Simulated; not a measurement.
Values are calculated unless marked as measured or tabulated.
Species: Sg5+. Configuration: [Rn] 5f14 6d1.

Code: a radial shooting solver on a logarithmic mesh with Libxc functionals. Model: Dirac Kohn-Sham, BLYP, spin-unpolarised, spherical densities, finite nucleus; open shells fill j = l - 1/2 first; Fermi nuclear charge, rms radius 5.97 fm (estimated from 0.836 A^(1/3) + 0.57 fm).

Energy parts (hartree):
part                        energy
total                  -40742.3970
kinetic                 54956.4633
electron-nucleus      -109671.5323
Hartree                 14601.4537
exchange-correlation     -628.7817

Orbitals (lengths in bohr, moments of r in powers of bohr; r(90%) holds 90 % of the orbital's charge):
\begin{tabular}{lrrrrr}
orbital & occ. & eigenvalue (hartree) & <r> & r(90%) & <r^2> \\ \hline
1s1/2 & 2 & -6070.354 & 0.01088 & 0.0205 & 0.0001705 \\
2s1/2 & 2 & -1202.762 & 0.04470 & 0.0718 & 0.002446 \\
2p1/2 & 2 & -1168.605 & 0.03522 & 0.0611 & 0.001613 \\
2p3/2 & 4 & -875.6224 & 0.04757 & 0.0775 & 0.002763 \\
3s1/2 & 2 & -318.3625 & 0.1176 & 0.175 & 0.01601 \\
3p1/2 & 2 & -302.0081 & 0.1092 & 0.167 & 0.01410 \\
3p3/2 & 4 & -232.0724 & 0.1313 & 0.197 & 0.02008 \\
3d3/2 & 4 & -206.4139 & 0.1122 & 0.175 & 0.01479 \\
3d5/2 & 6 & -193.6638 & 0.1184 & 0.183 & 0.01633 \\
4s1/2 & 2 & -89.21849 & 0.2528 & 0.362 & 0.07237 \\
4p1/2 & 2 & -81.39138 & 0.2488 & 0.361 & 0.07072 \\
4p3/2 & 4 & -61.91876 & 0.2898 & 0.418 & 0.09544 \\
4d3/2 & 4 & -49.65660 & 0.2820 & 0.417 & 0.09163 \\
4d5/2 & 6 & -46.33762 & 0.2933 & 0.432 & 0.09889 \\
4f5/2 & 6 & -30.19132 & 0.2738 & 0.418 & 0.08677 \\
4f7/2 & 8 & -29.23893 & 0.2791 & 0.426 & 0.09002 \\
5s1/2 & 2 & -23.11877 & 0.5065 & 0.714 & 0.2872 \\
5p1/2 & 2 & -19.74569 & 0.5179 & 0.735 & 0.3016 \\
5p3/2 & 4 & -14.43149 & 0.6017 & 0.854 & 0.4066 \\
5d3/2 & 4 & -9.50785 & 0.6468 & 0.936 & 0.4748 \\
5d5/2 & 6 & -8.73572 & 0.6739 & 0.975 & 0.5152 \\
5f5/2 & 6 & -3.13081 & 0.8455 & 1.30 & 0.8430 \\
5f7/2 & 8 & -2.99334 & 0.8676 & 1.34 & 0.8887 \\
6s1/2 & 2 & -5.27767 & 1.078 & 1.52 & 1.294 \\
6p1/2 & 2 & -4.17337 & 1.168 & 1.67 & 1.526 \\
6p3/2 & 4 & -3.21087 & 1.396 & 1.99 & 2.177 \\
6d3/2 & 1 & -1.95317 & 1.779 & 2.59 & 3.565 \\
6d5/2 & 0 & -1.86780 & 1.858 & 2.70 & 3.883 \\
\end{tabular}

The highest occupied level is 6d3/2 at -53.149 eV. The electron density at the nucleus is 2.053e+07 e/bohr^3. The density falls to 0.001 e/bohr^3 at r = 3.09 bohr. Summed over all electrons, <r^2> = 41.06 bohr^2, which gives a Langevin (diamagnetic) susceptibility term of -32.5 x 10^-6 cm^3/mol.

Run time: the calculation behind this took 0.19 s of wall time on one thread (processor not recorded).
